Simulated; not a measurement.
Og, configuration [Rn] 5f14 6d10 7s2 7p6 (a chosen configuration; the ground configuration is not known). Calculated with a radial shooting solver on a logarithmic mesh with Libxc functionals: Dirac Kohn-Sham, PBE, spin-unpolarised, spherical densities, point nucleus.

Spin-orbit splittings of the eigenvalues, e(l+1/2) - e(l-1/2), with zeta = 2 splitting/(2l+1) and mean radii in bohr:

| shell | occ. | splitting (eV) | zeta (eV) | <r> j=l-1/2 | <r> j=l+1/2 |
|---|---|---|---|---|---|
| 2p | 6 | 14960 | 9974 | 0.02723 | 0.04196 |
| 3p | 6 | 3659 | 2439 | 0.08837 | 0.1147 |
| 3d | 10 | 568.9 | 227.6 | 0.09744 | 0.1042 |
| 4p | 6 | 1062 | 707.8 | 0.2019 | 0.2493 |
| 4d | 10 | 157.6 | 63.03 | 0.2401 | 0.2519 |
| 4f | 14 | 47.15 | 13.47 | 0.2307 | 0.2362 |
| 5p | 6 | 315.9 | 210.6 | 0.4103 | 0.5001 |
| 5d | 10 | 42.03 | 16.81 | 0.5224 | 0.5470 |
| 5f | 14 | 9.768 | 2.791 | 0.6066 | 0.6207 |
| 6p | 6 | 75.53 | 50.36 | 0.8432 | 1.056 |
| 6d | 10 | 6.921 | 2.768 | 1.264 | 1.345 |
| 7p | 6 | 9.270 | 6.180 | 2.084 | 2.984 |

The calculation behind this took 0.32 s of wall time on one thread (processor not recorded).
